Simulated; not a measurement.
A set of 12 reactions (redistribution), with CCSD(T)/CBS values in kJ/mol:

```json
{"reaction": "`O[SiH]1C[Se]1` + `B1C=N1` → `C1[SiH2][Se]1` + `OC1=NB1`", "ΔE": "105.9"}
{"reaction": "`[BH2][Zn][F]` + `CC(C)[O][GeH2][F]` → `[BH2][GeH2][F]` + `CC(C)[O][Zn][F]`", "ΔE": "22.8"}
{"reaction": "`N[SiH](O)[SiH2]F` + `N[SiH2][S][GeH3]` → `N[SiH2]S[SiH](N)O` + `F[SiH2][GeH3]`", "ΔE": "-67.8"}
{"reaction": "`[Cl][Hf]([Cl])([Cl])[Br]` + `C=C[SiH](F)O[SiH3]` → `[SiH3][O][Hf]([Cl])([Cl])[Cl]` + `C=C[SiH](F)Br`", "ΔE": "22.3"}
{"reaction": "`[F][Ti]([F])([F])[Br]` + `[OH][Cd][Br]` → `[OH][Ti]([F])([F])[F]` + `[Br][Cd][Br]`", "ΔE": "-121.9"}
{"reaction": "`N[SiH](F)[SiH2]O` + `C[SiH](O)F` → `C[SiH](F)[SiH2]O` + `N[SiH](O)F`", "ΔE": "-2.4"}
{"reaction": "`FC(F)(F)O[SiH3]` + `[Cl][Al]([Cl])[GeH3]` → `[SiH3][Al]([Cl])[Cl]` + `FC(F)(F)[O][GeH3]`", "ΔE": "74.4"}
{"reaction": "`CC1([SiH3])C[SiH2]1` + `CC[SiH](O)F` → `CC[SiH](F)[SiH3]` + `CC1(O)C[SiH2]1`", "ΔE": "215.5"}
{"reaction": "`O[SiH]1C[Se]1` + `C=C(F)B[SiH3]` → `[SiH3][SiH]1C[Se]1` + `C=C(F)BO`", "ΔE": "-80.1"}
{"reaction": "`C[CH](C)[Ga]([CH3])[Cl]` + `[OH][Ga]([OH])[Cl]` → `[CH3][Ga]([Cl])[Cl]` + `C[CH](C)[Ga]([OH])[OH]`", "ΔE": "-13.8"}
{"reaction": "`[F][Zr]([F])([F])[I]` + `C[Si](C)(F)[SeH]` → `[F][Zr]([F])([F])[SeH]` + `C[Si](C)(F)I`", "ΔE": "20.2"}
{"reaction": "`CO[SiH](F)O[SiH2]F` + `C[CH2][GeH3]` → `F[SiH2][CH2][GeH3]` + `CO[SiH](F)OC`", "ΔE": "165.2"}
```

Program: an electronic-structure code. Geometries: PBE0-D4/def2-TZVP. ΔE: electronic, gas phase. CCSD(T)/CBS is the MP2 limit (def2-TZVPP, def2-QZVPP) plus CCSD(T) − MP2 in def2-TZVPP, frozen cores. This one scheme is used for every species. DFT in def2-TZVPP. B3LYP here is the variant with VWN-RPA as its local correlation; programs differ in this. Elements past krypton have def2 core potentials. For Br, Cd, Ga, Ge, Hf, I, Se, Ti, Zr outer-core shells are correlated without core-valence functions, which leaves a few kJ/mol of doubt a bond. Scalar relativity is left out up to krypton. Each species was taken in one conformer, which may not be the lowest.

(1) Give the mean, mean absolute and largest difference (level minus CCSD(T)/CBS, kJ/mol) for: r2SCAN-D4, PBE0-D4, B3LYP-D4, ωB97X-V, ωB97M-V, PBE0, B3LYP, SCS-MP2/def2-TZVPP, CCSD/def2-TZVPP, CCSD(T)/def2-TZVPP, MP2/def2-QZVPP, SCS-MP2/def2-QZVPP, MP2/CBS(def2), CCSD/CBS(def2). (Estimate.)

The largest T1 diagnostic in the set is 0.023, for `[OH][Ti]([F])([F])[F]` (customary mark 0.02).

CCSD(T)/CBS is a level of theory with its own doubt, and the functionals carry their triple-zeta basis error, so these figures describe this set and don't rank the functionals.

Results:

(1) The calculation gave: 
```tsv
level	mean	mean absolute	largest
r2SCAN-D4	-2.3	4.6	-12.9
PBE0-D4	-5.3	6.5	-20.9
B3LYP-D4	-1.6	3.6	-12.3
ωB97X-V	-3.1	5.6	-12.9
ωB97M-V	-0.9	3.5	12.0
PBE0	-5.7	6.9	-24.3
B3LYP	-2.2	5.0	-18.7
SCS-MP2/def2-TZVPP	2.7	3.3	10.1
CCSD/def2-TZVPP	0.1	2.4	-6.6
CCSD(T)/def2-TZVPP	-0.1	2.6	-5.0
MP2/def2-QZVPP	3.4	3.9	18.1
SCS-MP2/def2-QZVPP	3.0	3.1	11.9
MP2/CBS(def2)	3.2	3.8	18.4
CCSD/CBS(def2)	0.1	2.0	-9.8
```

Wall-clock times of runs on species here (3 to 16 atoms): PBE0-D4/def2-TZVPP single point (47 runs), 0.7 to 15 s each on 2 to 4 threads, plus one NVIDIA H100 GPU for 9 of the runs; r2SCAN-D4/def2-TZVPP single point (47 runs), 1.4 to 29 s each on 2 to 4 threads, plus one NVIDIA H100 GPU for 9 of the runs; B97M-V/def2-TZVPP single point (39 runs), 2.5 to 34 s each on 2 to 4 threads, plus one NVIDIA H100 GPU for 5 of the runs; MP2/def2-QZVPP single point (42 runs), 4.8 to 74 s each on 2 to 4 threads, plus one NVIDIA H100 GPU for 11 of the runs; PBE0-D4/def2-TZVP relaxation (47 runs), 6 s to 3.9 min each on 2 to 4 threads, plus one NVIDIA H100 GPU for 12 of the runs; PBE0-D4/def2-TZVP vibrational analysis (38 runs), 11 s to 11 min each on 2 to 4 threads, plus one NVIDIA H100 GPU for 6 of the runs. They ran on various AMD EPYC, Arm Neoverse and Intel Xeon processors (where recorded). Some hosts and some GPUs were shared, and the program was a development build.
